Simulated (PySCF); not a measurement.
Gas-phase reaction: 4 Ga(CH3)3 ⇌ 4 GaH(CH3)2 + C4H8 (1-butene)

Computed with PySCF and rigid-rotor harmonic-oscillator thermochemistry at 1 bar. † marks an energy on the PBE0/def2-TZVP geometry and frequencies; other levels use their own. MP2 freezes the core. 6-31G* has spherical d functions here. All species are closed-shell singlets. B3LYP is the form with VWN-RPA correlation. Ga: all electrons, no relativistic terms. GaH(CH3)2: computed as isolated molecules; such fragments, hydroxides, amides, oligomers or adducts are transient or little studied in the gas. MP2 isn't extrapolated to the basis-set limit.

```tsv
level	ΔH°(298 K), kJ
B3LYP/6-31G*	___
B3LYP/def2-TZVP†	185
HF/6-31G*	___
M06-2X/def2-TZVP†	227
MP2/def2-TZVPP†	___
PBE0/def2-SVP†	196
r2SCAN/def2-TZVP†	213
LDA/def2-TZVP†	223
ωB97M-V/def2-TZVP†	___
ωB97X-V/def2-TZVP†	207
```

Fill in the missing entries.


- B3LYP/6-31G*, ΔH°(298 K), kJ: 181
- HF/6-31G*, ΔH°(298 K), kJ: 151
- MP2/def2-TZVPP†, ΔH°(298 K), kJ: 240
- ωB97M-V/def2-TZVP†, ΔH°(298 K), kJ: 206
